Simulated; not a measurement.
Te IV, configuration [Kr] 4d9.5 5s2 5p1.5 (fractional occupations, a model configuration). Calculated with a radial shooting solver on a logarithmic mesh with Libxc functionals: scalar-relativistic Kohn-Sham, r2SCAN, spin-polarised, spherical densities, finite nucleus; open shells are filled with parallel spins first (spin-orbit coupling, left out, can overturn this in heavy ions); meta-GGA in the generalised Kohn-Sham scheme; Fermi nuclear charge, rms radius 4.7423 fm.

Unscreened Slater integrals over Kohn-Sham orbitals (hartree). They are taken over the spin-up orbitals.

integral      value
F0(5p,5p)   0.41304
F2(5p,5p)   0.22619
F0(5p,5s)   0.43839
G1(5p,5s)   0.29609
F0(5p,4d)   0.51084
F2(5p,4d)   0.14919
G1(5p,4d)  0.048368
G3(5p,4d)  0.044932
F0(5p,4p)   0.51995
F2(5p,4p)   0.12815
G0(5p,4p)  0.025438
G2(5p,4p)  0.032828
F0(5s,5s)   0.47124
F0(5s,4d)   0.57238
G2(5s,4d)  0.073413
F0(5s,4p)   0.58465
G1(5s,4p)  0.042008
F0(4d,4d)   0.94526
F2(4d,4d)   0.47918
F4(4d,4d)   0.31790
F0(4d,4p)    1.0136
F2(4d,4p)   0.51570
G1(4d,4p)   0.65587
G3(4d,4p)   0.40641
F0(4p,4p)    1.0991
F2(4p,4p)   0.57855

Derived for the open shells (J is the average intra-shell exchange parameter used in DFT+U). 4d: Racah B = F2/49 - 5 F4/441 = 0.006175 hartree, C = 35 F4/441 = 0.02523 hartree, C/B = 4.09, F4/F2 = 0.663, J = (F2 + F4)/14 = 0.05693 hartree. 5p: J = F2/5 = 0.04524 hartree.

Timing: the calculation behind this took 0.26 s of wall time on one thread (processor not recorded).
